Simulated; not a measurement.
Program: an electronic-structure code.

Input file:

```yaml
crystal:
  periodic: [false, false, false]
  atoms:
    - { symbol: Ge, position_ang: [0.006978, -0.002856, -0.002233] }
    - { symbol: H, position_ang: [0.064023, -0.117327, 1.546071] }
    - { symbol: C, position_ang: [1.882236, -0.010948, -0.66632] }
    - { symbol: H, position_ang: [2.420712, -0.961863, -0.544694] }
    - { symbol: H, position_ang: [1.977356, 0.445734, -1.721819] }
    - { symbol: H, position_ang: [2.310501, 0.773347, -0.042902] }
    - { symbol: H, position_ang: [-0.68911, 1.334169, -0.40645] }
    - { symbol: H, position_ang: [-0.903029, -1.108584, -0.66236] }
basis:
  gaussian: { orbitals: def2-SVP }
hamiltonian:
  xc: lda
md:
  timestep: 0.5
  n_steps: 25
  ensemble: nvt_nose_hoover
  temperature: 700.0
  initial_velocities: maxwell_boltzmann
  seed: 466581
  nose_hoover: { tau: 100.0, chain_length: 5 }
  dt: 0.5
```

Launched with:

```bash
$ dft run input.yaml --threads 1 --pin off --max-ram 2048MiB --backend cpu --events-out ev --progress --plain --runs-dir out
```

Task: What happens when this is run?

Result: The program refused the input.

```
Error: YAML parse error: error: line 24 column 3: unknown field `dt`, expected one of timestep, n_steps, ensemble, temperature, temperature_schedule, friction, pressure, stress_2d, fix_cell, beads, quantum_up_to, nose_hoover, initial_velocities, initial_site_velocities, seed, constraints, density_extrapolation, masses
  --> <input>:24:3
   |
22 |   seed: 466581
23 |   nose_hoover: { tau: 100.0, chain_length: 5 }
24 |   dt: 0.5
   |   ^ unknown field `dt`, expected one of timestep, n_steps, ensemble, temperature, temperature_schedule, friction, pressure, stress_2d, fix_cell, beads, quantum_up_to, nose_hoover, initial_velocities, initial_site_velocities, seed, constraints, density_extrapolation, masses
```

Time and hardware: the LDA/def2-SVP dynamics run behind this (8 atoms in its input) lasted 0.03 s of wall time on one thread of Arm Neoverse V2. The host was shared with other jobs. The program was a development build.
